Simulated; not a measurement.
Calculated with an electronic-structure code (gas phase, PBE0-D4/def2-TZVP geometries, no zero-point term in ΔE). CCSD(T)/CBS adds triple-zeta CCSD(T) − MP2 to the extrapolated MP2 energy (def2 sets, frozen cores). This one scheme is used for every species. DFT in def2-TZVPP. B3LYP here is the variant with VWN-RPA as its local correlation; programs differ in this. One conformer a species, not always the lowest.

Reaction (formal exchange of groups at a B–O bond): `OBCl` + `C#CNC` → `CNBCl` + `C#CO`

Question: Is it downhill or uphill in electronic energy at CCSD(T)/CBS, and by how much? (Estimate.)

Answer: Computed: Uphill: ΔE = +48.7 kJ/mol.

Question: What do these levels give: LDA (SPW92), revPBE-D4, BLYP-D4, r2SCANh-D4, BHLYP-D4, ωB97M-V, revPBE, B3LYP, BHLYP, CAM-B3LYP, CCSD/def2-TZVPP, HF/def2-QZVPP? (Estimate.)

Answer: The calculation gave: LDA (SPW92) 42.9, revPBE-D4 46.2, BLYP-D4 48.6, r2SCANh-D4 49.4, BHLYP-D4 50.6, ωB97M-V 47.5, revPBE 46.1, B3LYP 49.3, BHLYP 51.0, CAM-B3LYP 48.7, CCSD/def2-TZVPP 48.3, HF/def2-QZVPP 54.4 kJ/mol.

Largest T1 diagnostic among the species: 0.013.

Leaving LDA and LC-ωPBE aside and taking each functional with its dispersion term where it has one, the values, not all of them listed here, spread over 5.3 kJ/mol, from PBE-D4 to BHLYP-D4.

Wall-clock times of runs on species here (5 atoms): LC-wPBE/def2-TZVPP single point, 0.55 s on 4 threads; CCSD(T)/def2-QZVPP single point (2 runs), 33 s to 4.8 min each on 2 to 4 threads. The processor was Arm Neoverse V2 (where recorded). Some hosts were shared, and the program was a development build.
